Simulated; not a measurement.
Values are calculated unless marked as measured or tabulated.
Effect of the nuclear size on neutral seaborgium, [Rn] 5f14 6d4 7s2. Code: a radial shooting solver on a logarithmic mesh with Libxc functionals. Model: Dirac Kohn-Sham, exchange-only LDA, spin-unpolarised, spherical densities, finite nucleus; open shells fill j = l - 1/2 first; Fermi nuclear charge, rms radius 5.97 fm. The rms radius is varied about that value; shifts are against it.

rms radius (fm)  total energy shift (eV)  density at nucleus (e/bohr^3)  1s1/2 shift (meV)  2s1/2 shift (meV)  6s1/2 shift (meV)  6p1/2 shift (meV)  7s1/2 shift (meV)  6d3/2 shift (meV)  7p1/2 (empty) shift (meV)
5.0597                              -414                      2.331e+07            -152000             -30100               -123              -8.54              -9.51               5.59                       1.27
5.4475                              -239                      2.197e+07             -87700             -17300              -70.8              -4.94              -5.48               3.22                      0.729
5.9666                                 0                      2.043e+07              0.000              0.000              0.000              0.000              0.000              0.000                      0.000
6.3962                               201                      1.932e+07              73800              14600               59.4               4.19               4.60              -2.71                     -0.612
7.1122                               542                      1.774e+07             199000              39300                160               11.4               12.4              -7.31                      -1.65

Slopes of the eigenvalues against <r^2> in GHz/fm^2, as finite differences over the two radii next to the reference (eigenvalue slopes, not the field-shift constants of lines): 1s1/2 3470000, 2s1/2 687000, 6s1/2 2800, 6p1/2 196, 7s1/2 217, 6d3/2 -128, 7p1/2 (empty) -28.9.

Timing: 5 timed runs behind this took 0.21 s of wall time each, on one thread of Arm Neoverse V2. The hosts were shared, so the times are rough.
